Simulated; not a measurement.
All-electron atom: Rn39+ in [Kr] 4d10 4f1. Method: non-relativistic Kohn-Sham, LDA (Slater exchange, Perdew-Wang correlation), spin-unpolarised, spherical densities, point nucleus; relativity is left out, which matters for an element this heavy; computed with a radial shooting solver on a logarithmic mesh with Libxc functionals.

Normalised radial functions P(r) = r R(r), r in bohr:

r,3d,4d,5p
0.001115,0.0000,0.0000,0.0027
0.001637,0.0001,0.0001,0.0058
0.002422,0.0005,0.0003,0.0122
0.003556,0.0014,0.0009,0.0251
0.005263,0.0043,0.0026,0.0510
0.007726,0.0127,0.0078,0.0985
0.01143,0.0372,0.0227,0.1828
0.01679,0.1015,0.0618,0.3079
0.02484,0.2638,0.1597,0.4570
0.03648,0.6108,0.3652,0.5299
0.05398,1.2504,0.7253,0.3439
0.07925,2.0794,1.1141,-0.1974
0.1173,2.6526,1.0978,-0.7183
0.1722,2.3144,0.1380,-0.3186
0.2528,1.2043,-1.3741,0.8211
0.3741,0.2924,-1.8695,0.5542
0.5493,0.0259,-0.9484,-1.2112
0.8129,0.0005,-0.1562,-1.2554
1.193,0.0000,-0.0059,-0.2523
1.766,0.0000,0.0000,-0.0073

3d: eigenvalue -4518.7 eV, 0 radial nodes, <r> = 0.152 bohr, 90 % of the charge inside 0.233 bohr. 4d: eigenvalue -1947.8 eV, 1 radial node at r = 0.179 bohr, <r> = 0.358 bohr, 90 % of the charge inside 0.522 bohr. 5p (empty): eigenvalue -1200.6 eV, 3 radial nodes at r = 0.0703, 0.192, 0.424 bohr, <r> = 0.653 bohr, 90 % of the charge inside 0.908 bohr.

Timing: the calculation behind this needed 0.08 s (wall time) on one thread (processor not recorded).
